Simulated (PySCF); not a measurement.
Al(H)3(AsH3) (AlAsH₆), SMILES [AlH3].[AsH3] (of its parts, which are bonded in the computed structure), neutral, multiplicity 1.

Coordinates come from a PBE0-D3(BJ)/def2-TZVP optimisation.

These are ωB97X/def2-TZVPD in PySCF values and carry that method's errors.

Isolated molecule, no solvent.

Computed frontier levels, gap, dipole moment and polarisability:
| Property | Value |
|---|---|
| highest occupied level | -10.33 eV |
| lowest empty level | 1.16 eV |
| orbital gap | 11.50 eV |
| dipole moment | 3.90 D |
| quadrupole, principal values (traceless, Buckingham form, about the centre of nuclear charge) | -0.27, -0.27, 0.53 D·Å |
| mean static polarisability | 69.2 bohr³ (10.25 Å³) |
| polarisability, principal values | 63.0, 63.0, 81.4 bohr³ |
